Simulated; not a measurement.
All-electron atom: La in [Xe] 5d1 6s2.

Method: Dirac Kohn-Sham, BLYP, spin-unpolarised, spherical densities, point nucleus; open shells are shared between the two j in proportion to 2j + 1; speed of light set to 205.554 atomic units (1.5 times the physical value, a model run); computed with a radial shooting solver on a logarithmic mesh with Libxc functionals.

Energy parts (hartree):
total: -8339.9554
kinetic: 8578.3463
electron-nucleus: -19963.6801
Hartree: 3245.6732
exchange-correlation: -200.2947

Orbitals (lengths in bohr, moments of r in powers of bohr; r(max) is where P^2 peaks):
orbital  occ.  eigenvalue (hartree)   r(max)
1s1/2       2             -1384.944  0.01697
2s1/2       2             -216.8941  0.09455
2p1/2       2             -204.7741  0.07309
2p3/2       4             -198.4329  0.07532
3s1/2       2             -46.36688   0.2684
3p1/2       2             -41.19676   0.2551
3p3/2       4             -39.96713   0.2600
3d3/2       4             -30.58047   0.2097
3d5/2       6             -30.29920   0.2111
4s1/2       2              -9.32536   0.6241
4p1/2       2              -7.41834   0.6350
4p3/2       4              -7.15646   0.6454
4d3/2       4              -3.91255   0.6686
4d5/2       6              -3.86377   0.6721
5s1/2       2              -1.35703    1.442
5p1/2       2              -0.83920    1.578
5p3/2       4              -0.80052    1.606
6s1/2       2              -0.12481    3.871
5d3/2     0.4              -0.12119    2.186
5d5/2     0.6              -0.11797    2.203

The highest occupied level is 5d5/2 at -3.210 eV. The density falls to 0.001 e/bohr^3 at r = 5.50 bohr.

The run behind this needed 0.14 s of wall time on one thread (processor not recorded).
